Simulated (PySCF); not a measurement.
Isomers of C5H9NO, one conformer each. Method: core-valence-separated Tamm–Dancoff BHandHLYP/aug-pcX-1 (pcseg-1 on H) in PySCF, non-relativistic, gas phase, PBE0-D3(BJ)/def2-SVP geometry. Absolute energies from this functional tend to lie a few eV below measured edges; no shift was applied.

P. `[H]/N=C/OCC(=C)C`
Q. `C(C)(=NC(=O)C)C`

Main lines, eV (oscillator strength):
1. C K: 282.7 (0.057), 282.9 (0.065), 284.7 (0.079), 285.7 (0.009), 286.2 (0.028); N K: 396.8 (0.053), 399.4 (0.018); O K: 533.2 (0.020), 534.4 (0.021), 535.4 (0.005), 536.1 (0.004)
2. C K: 283.3 (0.075), 284.3 (0.083), 285.6 (0.010), 285.6 (0.010), 285.7 (0.010); N K: 396.4 (0.052), 399.5 (0.012); O K: 528.9 (0.047)
Listed: the first five lines at most of each edge with a tenth or more of its strongest line's intensity; roots within 0.03 eV on the same or equivalent atoms are summed. Only the lowest roots were sought, and the top ones are left out.

Problem. Which spectrum belongs to which isomer?

Solution. 1 = P, 2 = Q.
- P: first C line listed at 282.7 eV, hole on the terminal =CH2 carbon (1s→π*); first N line listed at 396.8 eV, hole on the C=N nitrogen; first O line listed at 533.2 eV, hole on the oxygen bonded to 2 C.
- Q: first C line listed at 283.3 eV, hole on the imine carbon (1s→π*); first N line listed at 396.4 eV, hole on the imine nitrogen; first O line listed at 528.9 eV, hole on the carbonyl oxygen (1s→π*).

Problem. What are the ground-state energies of the isomers at BHandHLYP/aug-pcX-1 (pcseg-1 on H), relative to the lowest?

Solution. P 93.8, Q 0.0 kJ/mol (electronic energies on these geometries, no dispersion or zero-point terms).

Time and hardware: of two timed runs behind this (inputs of 16 atoms), the shorter took 28 s of wall time and the longer 40 s, on one thread of Intel Xeon 6975P-C or Intel Xeon Platinum 8581C. The hosts were shared with other jobs.
